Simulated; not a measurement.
The numbers below are computed, except where a source is named.
Dynamic dipole polarisability and lines of the silver ion Ag+, [Kr] 4d10. Level of theory: scalar-relativistic Kohn-Sham, LDA (Slater exchange, VWN5 correlation), spin-unpolarised, spherical densities, finite nucleus; Fermi nuclear charge, rms radius of each element as measured or else 0.836 A^(1/3) + 0.57 fm (a radial shooting solver on a logarithmic mesh with Libxc functionals). Time-dependent linear response with the Hartree and adiabatic LDA kernel, continuum included through the Sternheimer equations, no spin-orbit coupling, so fine structure and intercombination lines are absent. Lines are the poles of the dipole polarisability below minus the highest occupied eigenvalue, found on a grid refined at the orbital gaps; the lowest seven at most are given, and weak or close lines can be missed. The first line takes the name of the lowest orbital gap if no other gap lies below it; otherwise a line is named after a gap within 0.6 % of it, if that gap stands alone.

| photon energy (eV) | alpha (bohr^3) |
|---|---|
| 0 | 10.73 |
| 0.784 | 10.77 |
| 1.830 | 10.91 |
| 2.876 | 11.20 |
| 3.921 | 11.66 |
| 4.967 | 12.39 |
| 6.013 | 13.54 |
| 7.058 | 15.52 |
| 8.104 | 19.63 |
| 9.150 | 33.32 |
| 10.195 | -117.2 |
| 11.241 | -8.483 |
| 12.287 | 0.4348 |
| 13.332 | 5.022 |
| 14.378 | 3.649 |

Lines (eV, oscillator strength): 10.024 (123.7 nm, 4d-5p), f = 0.586; 14.080 (88.06 nm, 4d-6p), f = 0.0376. Higher lines, where found, are left out when the end of the mesh affects them. Those listed give 42 % of the static polarisability (sum of f/w^2). Orbital energy gaps for comparison: 4d-5p 9.512 eV; 4d-6p 14.023 eV. At laser wavelengths: 1550 nm 10.77, 1064 nm 10.80, 780 nm 10.87, 532 nm 11.03, 355 nm 11.45, 266 nm 12.14, 193 nm 14.18 bohr^3.

Timing: the run behind this needed 7.2 s on one thread (processor not recorded).
